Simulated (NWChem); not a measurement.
|  | SMILES | formula | geometry optimised at |
|---|---|---|---|
| A | C[SiH2]S | CH6SSi | PBE0/def2-SVP |
| B | C#C[Si](F)(Cl)Cl | C2HCl2FSi | PBE0/def2-SVP |
| C | O=C=[N][Al]([F])[Cl] | CAlClFNO | PBE0/def2-SVP |
| D | C#CCSC | C4H6S | PBE0/def2-SVP |

Task: Rank by dipole moment, lowest first, as NWChem gives it at B3LYP/STO-3G. Flexible species stand in one conformer each, which need not be the lowest.

Result: D (0.65 D), A (1.19 D), C (1.89 D), B (2.63 D)
